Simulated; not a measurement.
Born–Oppenheimer molecular dynamics of BrH₅Sn (7 atoms, charge 0, multiplicity 1). It starts at the highest image of a converged band, a first-order saddle point between two minima.

Level of theory: RKS PBE0-D4/def2-SVP.

```
ensemble                      : NVE (velocity Verlet)
time step                     : 0.5 fs
steps asked                   : 200
starting velocities drawn for : 100 K
seed                          : 11499
```

First frame:

```xyz
7
Properties=species:S:1:pos:R:3
Sn -0.176 0.000 -0.133
H -0.041 0.000 1.858
H 1.550 0.000 -0.022
H -0.689 1.487 -0.774
H -0.689 -1.487 -0.774
Br -2.743 0.000 1.364
H -0.964 0.000 1.889
```

Task: What does the run give?

Result: The run went to its last step.

```
steps done                                               : 200
time covered                                             : 100 fs
mean temperature over the second half                    : 2290 K
spread of the potential energy over the second half      : 34.4 meV per atom
mean potential energy of the second half above the start : -202.2 meV per atom
```

The conserved energy stayed within 0.048 meV per atom of its start (net change 0.04 meV per atom), so the integration is sound. The kinetic energy rose, since the run started high on the potential surface and went downhill. It ends in pieces (BrH3Sn + H2), so much of that is their flight and rotation, not heat. A run of 0.1 ps of so small a system gives no equilibrium averages. The orbitals stay closed-shell, which can raise the energy where a bond breaks towards radicals; this wasn't checked here.

Task: What happens to the structure?

Result: Between its relaxed ends the band would form Sn1–Br6, H2–H7 and break Sn1–H2, Br6–H7. These pairs go: Sn1–Br6 2.97 → 2.21 Å, H2–H7 0.92 → 0.75 Å, Sn1–H2 1.99 → 8.53 Å, Br6–H7 1.85 → 8.21 Å. In the last frame they stand as after the step (other bonds may differ from the relaxed reactants and products). It ends as BrH3Sn + H2. Pairs count as bonded within 1.25 times the sum of covalent radii (0.12 Å more for H–H). Another seed would give other details.

Task: How do temperature and energy run in time?

Result: 
```csv
time (fs),T (K),potential energy less start (eV),conserved less start (meV/atom)
0,100,0.000,0.00
8,65,0.023,0.01
16,96,0.003,0.01
24,416,-0.204,0.01
32,1118,-0.658,0.00
40,1666,-1.012,0.00
48,2057,-1.265,-0.01
56,2208,-1.362,0.00
64,2313,-1.430,0.01
72,2569,-1.596,0.01
80,2745,-1.710,0.00
88,2378,-1.473,0.00
96,1583,-0.958,0.02
```

Run time: 12 min on 1 thread of Arm Neoverse V1, on a shared host, peak memory 0.21 GiB.
